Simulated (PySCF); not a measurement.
**La(III) with different ligands**

Computed with PySCF 2.14.0, PBE0, def2-SVP on the ligands, density fitting, scalar-relativistic core potentials, no spin-orbit coupling, vacuum. The metal has lcecp-1-SVP with ECP46. Each complex is relaxed within the symmetry of a template of the same shape. Distances are means of the shortest metal–ligand contacts, charges and spins Mulliken's; removal energies are rigid, with the ligand's formal charge and no counterpoise, so too large; for an anion taken off a cation in vacuum most of it is the attraction of opposite charges, and multiply charged cations can part far more cheaply with an electron moved from ligand to metal. lcecp potentials hold a fixed number of 4f electrons in the core, out of states, spins and gaps. Ligands: NC cyanide bound by N.

| complex | point group | M–first ligand (Å) | charge on M (e) | removal of one first-named ligand (eV) | strongest infrared band, degenerate modes summed (cm⁻¹) | unstable modes (below −25 cm⁻¹) |
| --- | --- | --- | --- | --- | --- | --- |
| [LaBr2]+ | C2v | 2.647 | 1.33 | 13.07 | 266 | 0 |
| [La(NH2)2]+ | C2v | 2.187 | 1.29 | 16.28 | 628 | 0 |
| [La(CH3)2]+ | C2 | 2.377 | 1.35 | 14.86 | 449 | 0 |
| [LaCl2]+ | C2v | 2.503 | 1.37 | 14.12 | 384 | 0 |
| [La(OH)2]+ | C2v | 2.066 | 1.49 | 16.85 | 554 | 0 |

**Question.** What does the calculation give for [La(NC)2]+?

**Answer.** point group: C2v, M–first ligand (Å): 2.226, charge on M (e): 1.68, removal of one first-named ligand (eV): 13.11, strongest infrared band, degenerate modes summed (cm⁻¹): 2054, unstable modes (below −25 cm⁻¹): 0.
```xyz
5

La    0.0000    0.0000   -0.6460
N     1.8304    0.0000    0.6214
C     2.7845    0.0000    1.3448
N    -1.8304    0.0000    0.6214
C    -2.7845    0.0000    1.3448
```

Moved off a saddle point of the template and relaxed again: [La(NH2)2]+, [La(CH3)2]+. One start shape was tried for each, so a minimum needn't be the lowest isomer.

Time and hardware: 24 timed runs behind this (inputs of 3 to 9 atoms) took 0.4 s to 1.8 min of wall time each (median 13 s), on 2 threads of various AMD EPYC and Arm Neoverse processors. The hosts were shared with other jobs.
